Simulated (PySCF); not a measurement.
HCu (SMILES [CuH]), singlet, geometry from GFN2-xTB (such geometries of metal compounds can be far from the true shape).

Input for PySCF:
```python
from pyscf import gto, scf, tdscf

mol = gto.Mole()
mol.atom = '''
    Cu   -0.000000   -0.000000   -0.047474
    H     0.000000    0.000000    1.376745
'''
mol.basis = '6-31g'
mol.charge = 0
mol.spin = 0
mol.verbose = 4
mol.build()

mf = scf.RHF(mol)
mf.kernel()
td = mf.TDA()
td.nstates = 5
td.kernel()
td.analyze()
```

Problem. What does this run give for the nuclear repulsion energy, HOMO energy, number of basis functions?

Solution. 
- nuclear repulsion energy = 10.7751 Eh
- HOMO energy = -8.28 eV
- number of basis functions = 29
